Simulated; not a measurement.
Task: The mean radii <r> (bohr) of the occupied orbitals of an atom or ion are listed with their occupations. Method: non-relativistic Kohn-Sham, LDA (Slater exchange, Perdew-Wang correlation), spin-unpolarised, spherical densities, point nucleus; computed with a radial shooting solver on a logarithmic mesh with Libxc functionals.

orbital  occ.      <r>
1s          2  0.01412
2s          2  0.05877
2p          6  0.04947
3s          2   0.1447
3p          6   0.1367
3d         10   0.1177
4s          2   0.3008
4p          6   0.2980
4d         10   0.2896
4f         14   0.2687
5s          2   0.5956
5p          6   0.6122
5d         10   0.6541
6s          2    1.299
5f         14   0.7881
6p          6    1.434
6d          5    2.043
7s          2    3.699

Name the element and its charge.

Result: Z = 107, bohrium, charge 0: Bh in [Rn] 5f14 6d5 7s2. The 1s radius gives Z: for a bare nucleus <r> = 1.5/Z, 0.01402 bohr for Z = 107, and screening makes it slightly larger (0.01412 here). The occupations add up to 107, and the charge is Z minus that.

Cost: the run behind this took 0.2 s (wall time) on one thread (processor not recorded).
